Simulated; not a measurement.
Species: Rg I. Configuration: [Rn] 5f14 6d8 7s1 7p2 (a chosen configuration; the ground configuration is not known).

Method: Dirac Kohn-Sham, exchange-only PBE, spin-unpolarised, spherical densities, finite nucleus; open shells fill j = l - 1/2 first; Fermi nuclear charge, rms radius 6.05 fm (estimated from 0.836 A^(1/3) + 0.57 fm); computed with a radial shooting solver on a logarithmic mesh with Libxc functionals.

Energy parts (eV):
part                   energy
total             -1256890.11
kinetic            1775761.22
electron-nucleus  -3463661.75
Hartree             449589.06
exchange            -18578.64

Orbitals (lengths in bohr, moments of r in powers of bohr; <r^-3> diverges for s and p1/2):
\begin{tabular}{lrrrrrr}
orbital & occ. & eigenvalue (eV) & <r^-3> & <r> & <1/r> & <r^2> \\ \hline
1s1/2 & 2 & -186718.0 & - & 0.009997 & 181.6 & 0.0001456 \\
2s1/2 & 2 & -37760.10 & - & 0.04099 & 48.51 & 0.002070 \\
2p1/2 & 2 & -36799.66 & - & 0.03187 & 49.16 & 0.001336 \\
2p3/2 & 4 & -26500.58 & 71560 & 0.04508 & 28.44 & 0.002484 \\
3s1/2 & 2 & -10084.12 & - & 0.1085 & 17.03 & 0.01367 \\
3p1/2 & 2 & -9608.609 & - & 0.1003 & 17.09 & 0.01193 \\
3p3/2 & 4 & -7124.897 & 19360 & 0.1239 & 11.58 & 0.01790 \\
3d3/2 & 4 & -6372.132 & 3507 & 0.1056 & 11.48 & 0.01311 \\
3d5/2 & 6 & -5942.629 & 2352 & 0.1120 & 10.64 & 0.01463 \\
4s1/2 & 2 & -2859.730 & - & 0.2330 & 7.246 & 0.06154 \\
4p1/2 & 2 & -2626.533 & - & 0.2284 & 7.177 & 0.05969 \\
4p3/2 & 4 & -1922.013 & 5651 & 0.2715 & 5.302 & 0.08384 \\
4d3/2 & 4 & -1557.187 & 999.4 & 0.2630 & 5.135 & 0.07972 \\
4d5/2 & 6 & -1442.240 & 646.1 & 0.2745 & 4.836 & 0.08662 \\
4f5/2 & 6 & -963.1084 & 175.2 & 0.2540 & 4.622 & 0.07447 \\
4f7/2 & 8 & -929.4347 & 158.9 & 0.2593 & 4.510 & 0.07750 \\
5s1/2 & 2 & -731.4171 & - & 0.4622 & 3.341 & 0.2392 \\
5p1/2 & 2 & -627.6092 & - & 0.4699 & 3.241 & 0.2484 \\
5p3/2 & 4 & -427.7084 & 1595 & 0.5552 & 2.514 & 0.3461 \\
5d3/2 & 4 & -276.0393 & 253.6 & 0.5888 & 2.309 & 0.3930 \\
5d5/2 & 6 & -247.5849 & 160.3 & 0.6147 & 2.186 & 0.4281 \\
5f5/2 & 6 & -69.9373 & 31.44 & 0.7229 & 1.802 & 0.6092 \\
5f7/2 & 8 & -64.1104 & 27.95 & 0.7406 & 1.754 & 0.6398 \\
6s1/2 & 2 & -129.2382 & - & 0.9534 & 1.471 & 1.013 \\
6p1/2 & 2 & -92.5201 & - & 1.021 & 1.359 & 1.166 \\
6p3/2 & 4 & -52.2439 & 298.4 & 1.258 & 1.044 & 1.773 \\
6d3/2 & 4 & -11.3858 & 28.28 & 1.687 & 0.7714 & 3.304 \\
6d5/2 & 4 & -8.3777 & 16.26 & 1.831 & 0.7091 & 3.926 \\
7s1/2 & 1 & -10.2179 & - & 2.464 & 0.5227 & 6.885 \\
7p1/2 & 2 & -3.4954 & - & 3.268 & 0.3946 & 12.53 \\
7p3/2 & 0 & -1.1696 & 12.01 & 5.055 & 0.2522 & 30.56 \\
\end{tabular}

The highest occupied level is 7p1/2 at -3.495 eV. The electron density at the nucleus is 3.199e+07 e/bohr^3. The density falls to 0.001 e/bohr^3 at r = 4.76 bohr.

Run time: the calculation behind this took 0.24 s on one thread (processor not recorded).
